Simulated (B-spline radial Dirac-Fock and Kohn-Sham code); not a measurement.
**Bh⁴⁺: M4-N67N67 lines in intermediate coupling**

System: bohrium as Bh⁴⁺ in the configuration 1s2 2s2 2p6 3s2 3p6 3d10 4s2 4p6 4d10 4f14 5s2 5p6 5d10 5f14 6s2 6p6 6d3 (predicted ground configuration).

Input of the calculation (task.json; shells as n, l, electrons):

```json
{"items": [{
  "Z": 107,
  "q": 4,
  "cfg": [[1, 0, 2], [2, 0, 2], [2, 1, 6], [3, 0, 2], [3, 1, 6], [3, 2, 10], [4, 0, 2], [4, 1, 6], [4, 2, 10], [4, 3, 14], [5, 0, 2], [5, 1, 6], [5, 2, 10], [5, 3, 14], [6, 0, 2], [6, 1, 6], [6, 2, 3]],
  "A": 270,
  "rrms": 5.9733,
  "do": ["binding", "quiet", "double"]
}]}
```

Command: `python xray_run.py task.json out`

Model: ΔSCF Dirac-Fock with Breit, self-energy and vacuum polarisation, finite nucleus, configuration average. Program: a radial finite-basis atomic code. The two-hole levels come from diagonalising the Coulomb interaction among the jj configurations; intensities are independent-particle Coulomb rates. Kinetic energies are from the vacuum level. Electron correlation is not included. Open outer shells are spectators and are not coupled to the holes.

```tsv
kinetic energy (eV)	J	leading jj holes (weight)	leading LS term (weight)	intensity (%)
4024.1	0	N6N6 (0.98)	¹S0 (0.58)	0.8
4039.3	2	N6N6 (0.98)	¹D2 (0.44)	4.6
4045.5	4	N6N6 (1.00)	³H4 (0.70)	20.6
4060.1	1	N6N7 (1.00)	³P1 (1.00)	0.5
4062.4	6	N6N7 (0.99)	¹I6 (0.93)	50.8
4064.2	2	N6N7 (0.97)	³P2 (0.57)	0.8
4070.7	3	N6N7 (1.00)	³F3 (1.00)	2.6
4071.2	4	N6N7 (1.00)	¹G4 (0.37)	7.4
4073.6	5	N6N7 (1.00)	³H5 (1.00)	11.1
4078.8	0	N7N7 (0.98)	³P0 (0.58)	0.0
4090.5	2	N7N7 (0.99)	¹D2 (0.53)	0.4
4097.6	4	N7N7 (1.00)	³F4 (0.60)	0.2
4099.3	6	N7N7 (0.99)	³H6 (0.93)	0.1
```

The strongest line, by its leading LS label ¹I6, lies at 4062.4 eV. The mean weight of the leading component is 0.99 in jj and 0.71 in LS coupling, so jj labels describe these levels better.
